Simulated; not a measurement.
Values are calculated unless marked as measured or tabulated.
Task: The mean radii <r> (bohr) of the occupied orbitals of an atom or ion are listed with their occupations. Code: a radial shooting solver on a logarithmic mesh with Libxc functionals. Model: Dirac Kohn-Sham, PBE, spin-unpolarised, spherical densities, finite nucleus; Fermi nuclear charge, rms radius of each element as measured or else 0.836 A^(1/3) + 0.57 fm.

| orbital | occ. | <r> |
|---|---|---|
| 1s1/2 | 2 | 0.01457 |
| 2s1/2 | 2 | 0.06046 |
| 2p1/2 | 2 | 0.04921 |
| 2p3/2 | 4 | 0.05890 |
| 3s1/2 | 2 | 0.1572 |
| 3p1/2 | 2 | 0.1480 |
| 3p3/2 | 4 | 0.1655 |
| 3d3/2 | 4 | 0.1431 |
| 3d5/2 | 6 | 0.1484 |
| 4s1/2 | 2 | 0.3438 |
| 4p1/2 | 2 | 0.3430 |
| 4p3/2 | 4 | 0.3786 |
| 4d3/2 | 4 | 0.3779 |
| 4d5/2 | 6 | 0.3888 |
| 4f5/2 | 6 | 0.3850 |
| 4f7/2 | 8 | 0.3907 |
| 5s1/2 | 2 | 0.7327 |
| 5p1/2 | 2 | 0.7682 |
| 5p3/2 | 4 | 0.8494 |
| 5d3/2 | 4 | 0.9792 |
| 5d5/2 | 6 | 1.010 |
| 6s1/2 | 2 | 1.679 |
| 6p1/2 | 2 | 1.916 |
| 6p3/2 | 4 | 2.176 |
| 7s1/2 | 2 | 4.747 |

Name the element and its charge. Open shells, if any, are shared by 2j + 1.

Result: Z = 88, radium, charge 0: Ra in [Rn] 7s2. The 1s radius gives Z: for a bare nucleus <r> = (2 gamma + 1)/(2Z) with gamma = sqrt(1 - (Z/c)^2), 0.01439 bohr for Z = 88, and screening makes it slightly larger (0.01457 here). The occupations add up to 88, and the charge is Z minus that.

Run time: the calculation behind this needed 0.24 s on one thread (processor not recorded).
